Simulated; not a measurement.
Born–Oppenheimer molecular dynamics of CH₆ClMgNO (11 atoms, charge 0, multiplicity 1). It starts from a rough guess of a transition structure, not a stationary point.

These are results of UKS PBE/STO-3G, not measurements.

```yaml
ensemble: NVE (velocity Verlet)
time_step: 0.5 fs
steps_asked: 150
starting_velocities_drawn_for: 1000 K
seed: 618207
```

First frame:

```xyz
11
Properties=species:S:1:pos:R:3
Mg -1.932 -0.456 0.471
O 0.105 -0.697 -0.808
C 0.700 0.381 -1.457
Cl -3.146 1.266 0.114
H 0.378 -0.668 0.442
N 0.171 -0.611 1.766
H 0.466 1.342 -0.975
H 0.356 0.419 -2.496
H 1.791 0.249 -1.460
H 0.586 0.211 2.181
H 0.526 -1.438 2.221
```

Question: How far do the bonds stretch over the last three quarters of this one trajectory? (Pairs bonded in most of those frames.)

Answer: 
```tsv
bond	mean (Å)	spread (Å)	shortest	longest
Mg1–O2	1.886	0.124	1.74	2.09
Mg1–C3	2.417	0.188	2.15	2.94
Mg1–Cl4	2.194	0.144	1.95	2.36
Mg1–H5	1.980	0.099	1.87	2.20
Mg1–N6	1.992	0.112	1.78	2.16
O2–C3	1.507	0.130	1.33	1.73
C3–H7	1.144	0.032	1.08	1.21
C3–H8	1.123	0.037	1.06	1.19
C3–H9	1.120	0.024	1.08	1.17
N6–H10	1.083	0.079	0.95	1.21
N6–H11	1.066	0.038	0.99	1.14
```

Pairs bonded in part of these frames only: Mg1–C3 90 %, Mg1–H5 91 %, Mg1–H7 54 %, O2–H5 13 %, H5–N6 52 %.

Mean temperature of the second half: 1852 K. The conserved energy stayed within 0.6 meV per atom of its start (net change -0.46 meV per atom), so the integration is sound. The kinetic energy rose, since the run started high on the potential surface and went downhill. A run of 0.075 ps of so small a system gives no equilibrium averages. The orbitals were unrestricted but ended closed-shell. Limits of this set-up: minimal basis.

Run time: 4.7 min on 1 thread of Intel(R) Xeon(R) 6975P-C (Granite Rapids) (shared host), peak memory 0.14 GiB.
